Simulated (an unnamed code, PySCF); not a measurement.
Isomers of C5H10, B3LYP-D3(BJ)/def2-TZVP minima; one conformer of each, the lowest of an xTB search, which can miss the lowest at this level.

A: C(CCC)=C

B: CC1(C)CC1

C: C1CCCC1

D: CC=C(C)C

E: C1CCC1C

Run with the unnamed code (Gaussian orbitals); PySCF for the dispersion terms.

Problem. Order them by electronic energy (lowest first) at the level revPBE-D4/def2-TZVPP.

Solution. C (0.00 kcal/mol), D (9.81 kcal/mol), A (15.58 kcal/mol), B (16.66 kcal/mol), E (16.80 kcal/mol)

The unnamed code is an electronic-structure program.
